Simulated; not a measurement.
Reaction (ligand exchange at a B–O bond): `BOBF` + `C#C[SeH]` → `C#C[Se]BF` + `BO`

Computed with an electronic-structure code on PBE0-D4/def2-TZVP structures; ΔE is electronic, products minus reactants. CCSD(T)/CBS is the MP2 limit (def2-TZVPP, def2-QZVPP) plus CCSD(T) − MP2 in def2-TZVPP, frozen cores. This one scheme is used for every species. DFT in def2-TZVPP. HSE06 is defined as in plane-wave codes. For Se outer-core shells are correlated without core-valence functions, which leaves a few kJ/mol of doubt a bond. Scalar relativity is left out up to krypton. Each species was taken in one conformer, which may not be the lowest.

Question: Is it downhill or uphill in electronic energy at CCSD(T)/CBS, and by how much? (An estimate is asked.)

Answer: the program gave: Uphill: ΔE = +0.52 eV.

Question: What do these levels give: LDA (SPW92), r2SCANh-D4, HSE06-D4, B2PLYP, CAM-B3LYP, RPA@PBE/def2-TZVPP, HF/def2-SVP, MP2/def2-SVP, CCSD/def2-SVP, CCSD/def2-TZVPP, MP2/CBS(def2), CCSD/CBS(def2)? (An estimate is asked.)

Answer: the program gave: LDA (SPW92) 0.45, r2SCANh-D4 0.51, HSE06-D4 0.47, B2PLYP 0.56, CAM-B3LYP 0.64, RPA@PBE/def2-TZVPP 0.51, HF/def2-SVP 0.86, MP2/def2-SVP 0.62, CCSD/def2-SVP 0.67, CCSD/def2-TZVPP 0.58, MP2/CBS(def2) 0.48, CCSD/CBS(def2) 0.57 eV.

Largest T1 diagnostic among the species: 0.014.

From PBE to PBE0 (25 % exact exchange), in def2-TZVPP and without D4, ΔE moves by +0.08 eV. The D4 term adds −0.03 eV with B3LYP and −0.02 eV with PBE0; it sums over pairs of atoms, weighted by their polarisabilities, and B3LYP, whose exchange is more repulsive, gets the larger term.

B3LYP here is the variant with VWN-RPA as its local correlation; programs differ in this.

Wall times of runs on species here (5 to 7 atoms): HSE06-D4/def2-TZVPP single point, 0.86 s; r2SCANh-D4/def2-TZVPP single point (4 runs), 1.3 to 6 s each; PBE0-D4/def2-TZVP relaxation (4 runs), 3.9 to 41 s each; PBE0-D4/def2-TZVP vibrational analysis (4 runs), 13 s to 2.8 min each. They ran on 2 threads of various AMD EPYC, Arm Neoverse and Intel Xeon processors (where recorded). Some hosts were shared, so the times are rough. The program was a development build.
